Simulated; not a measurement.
The numbers below are computed, except where a source is named.
All-electron atom: the americium ion Am66+ in [Ar] 3d10 4s1. Level of theory: non-relativistic Kohn-Sham, exchange-only B88, spin-polarised, spherical densities, point nucleus; open shells are filled with parallel spins first (spin-orbit coupling, left out, can overturn this in heavy ions); relativity is left out, which matters for an element this heavy (a radial shooting solver on a logarithmic mesh with Libxc functionals).

Normalised radial functions P(r) = r R(r), r in bohr:

```
   r/bohr * 3s down, o 3d up, + 4s down (the largest magnitude, 2.88, reaches the edge; | marks zero, & curves that meet)
0.0007593                             o+*
0.0009576                             o +*
 0.001217                             o +*
 0.001547                             o + *
 0.001952                             o  + *
 0.002481                             o  +  *
 0.003154                             o   +  *
 0.004009                             o    +  *
 0.005056                             o    +   *
 0.006428                             o     +  *
 0.008171                             o     +   *
  0.01031                             o    +   *
   0.0131                             |o  +  *
  0.01665                             |o+ *
  0.02117                            &| o
   0.0267                      *  +   |   o
  0.03394                 *   +       |      o
  0.04315             *      +        |          o
  0.05441              *      +       |              o
  0.06917                      *   +  |                    o
  0.08794                             |     &                  o
   0.1118                             |           +      *       o
    0.141                             |           +            o *
   0.1792                             | +                o     *
   0.2278                 +           |          o    *
   0.2873        +                    |    o *
   0.3653           +                 |o*
   0.4643                    +        &
   0.5903                          +  &
   0.7444                             &
   0.9464                             &
```

3s down: eigenvalue -8630.7 eV, 2 radial nodes at r = 0.0204, 0.0793 bohr, <r> = 0.161 bohr, 90 % of the charge inside 0.233 bohr. 3d up: eigenvalue -7887.1 eV, 0 radial nodes, <r> = 0.131 bohr, 90 % of the charge inside 0.201 bohr. 4s down (empty): eigenvalue -4476.1 eV, 3 radial nodes at r = 0.0202, 0.0747, 0.186 bohr, <r> = 0.304 bohr, 90 % of the charge inside 0.427 bohr.

Time and hardware: the run behind this took 0.2 s of wall time on one thread (processor not recorded).
